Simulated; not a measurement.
Reactions of C₄H₁₁ClFGaSi (`C[Si](C)(C)[CH2][Ga]([F])[Cl]`).

Program: an electronic-structure code. Geometries: PBE0-D4/def2-TZVP. ΔE: electronic, gas phase. CCSD(T)/CBS adds triple-zeta CCSD(T) − MP2 to the extrapolated MP2 energy (def2 sets, frozen cores). This one scheme is used for every species. Functionals use def2-TZVPP. B3LYP here is the variant with VWN-RPA as its local correlation; programs differ in this. def2 core potentials past Kr. For Ga, Sn outer-core shells are correlated without core-valence functions, which leaves a few kJ/mol of doubt a bond. Scalar relativity is left out up to krypton. Each species was taken in one conformer, which may not be the lowest.

| reaction | CCSD(T)/CBS(def2) (kcal/mol) |
| --- | --- |
| `C[Si](C)(C)[CH2][Ga]([F])[Cl]` + `C[O][Sn]([F])([O]C)[C](C)(C)C` → `C[C](C)(C)[Ga]([F])[Cl]` + `C[O][Sn]([F])([CH2][Si](C)(C)C)[O]C` | 1.4 |
| `C[Si](C)(C)[CH2][Ga]([F])[Cl]` + `[OH][Ga]([Cl])[Cl]` → `C[Si](C)(C)[Ga]([Cl])[Cl]` + `O[CH2][Ga]([F])[Cl]` | 38.2 |
| `C[Si](C)(C)[CH2][Ga]([F])[Cl]` + `C[Si](F)(F)[SiH3]` → `[F][Ga]([SiH3])[Cl]` + `C[Si](C)(C)C[Si](C)(F)F` | ? |
| `C[Si](C)(C)[CH2][Ga]([F])[Cl]` + `[OH][Al]([F])[Cl]` → `C[Si](C)(C)[Al]([F])[Cl]` + `O[CH2][Ga]([F])[Cl]` | 65.6 |
| `C[Si](C)(C)[CH2][Ga]([F])[Cl]` + `C[O][SnH]([F])[O]C` → `C[O][Sn]([F])([CH2][Si](C)(C)C)[O]C` + `[F][GaH][Cl]` | -0.7 |

Fill in the missing values. (Best estimate.)

The program gave: `C[Si](C)(C)[CH2][Ga]([F])[Cl]` + `C[Si](F)(F)[SiH3]` → `[F][Ga]([SiH3])[Cl]` + `C[Si](C)(C)C[Si](C)(F)F`: -9.9 kcal/mol.

Largest T1 diagnostic: 0.014, for `C[O][SnH]([F])[O]C`.

Wall times of runs on species here (4 to 28 atoms): PBE0-D4/def2-TZVPP single point (14 runs), 1.6 to 10 s each on 2 to 11 threads, plus one NVIDIA H100 GPU for 8 of the runs; PBE0-D4/def2-TZVP vibrational analysis (9 runs), 35 s to 4.5 min each on 2 to 4 threads, plus one NVIDIA H100 GPU for 3 of the runs. They ran on various AMD EPYC, Arm Neoverse and Intel Xeon processors (where recorded). Some hosts and some GPUs were shared, and the program was a development build.
